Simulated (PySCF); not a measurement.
Several structures and their simulated spectra, in scrambled order.

A. SMILES C=C1C=CC[Si@H]1[SiH3]
B. `FC(F)OC1=COC=CO1`
C. `O[SiH2]C(F)F`
D. `[SiH3]CC1=C(C)C=C(Cl)C=C1`

Spectrum 1. 13C{1H} NMR (computed): δ 127.6 (CH).

Spectrum 2. 13C{1H} NMR (computed): δ 157.1 (C), 147.4 (CH), 146.6 (CH), 130.4 (CH2), 20.4 (CH2).

Spectrum 3. 13C{1H} NMR (computed): δ 142.2 (C), 141.7 (C), 141.1 (C), 136.2 (CH), 135.0 (CH), 132.8 (CH), 23.1 (CH3), 17.8 (CH2).

Spectrum 4. 13C{1H} NMR (computed): δ 154.3 (C), 135.9 (CH), 133.2 (CH), 120.2 (CH), 120.0 (CH).

- σ from GIAO-PBE0/pcSseg-1
- GFN2-xTB structure
- program: PySCF 2.14
- non-relativistic, a single conformation, rapidly exchanging positions averaged, gas phase

Chemical shifts δ = σref − σ; 13C (σref 186.93) vs TMS, all at this level. Splittings of carbon signals by F and P are missing where no couplings were computed. Shifts are as computed. Against solution values, carbons near 30 ppm lie about +3 ppm off and those near 130 ppm about +5 ppm; carbons on Cl a further +6 ppm. Of 1211 compounds with measured shifts, 218 miss one by over three times the rms of a fit or turn the order of signals round; such compounds aren't used in these exercises. Carbons bonded to Cl come out too deshielded.

**Question.** Which spectrum belongs to which compound?

**Answer.** 1–C, 2–A, 3–D, 4–B.

- Spectrum 1 (C): a single 13C signal, at 127.6 ppm (sp3 CH bonded to 2 F and Si).
- Spectrum 2 (A): 5 13C signals; δC 157.1 is a fully substituted alkene carbon; δC 147.4 is an alkene CH.
- Spectrum 3 (D): 8 13C signals; δC 136.2 is an aromatic CH; δC 135.0 is an aromatic CH.
- Spectrum 4 (B): 5 13C signals; δC 154.3 is an alkene carbon bearing oxygen; δC 135.9 is an alkene carbon bearing oxygen.

Run times: 4 timed runs behind this (PBE0/pcSseg-1 NMR shielding; inputs of 9 to 21 atoms) took 7.9 s to 2.1 min of wall time each, on one thread of various Arm Neoverse and Intel Xeon processors. The hosts were shared with other jobs, which can slow a run.
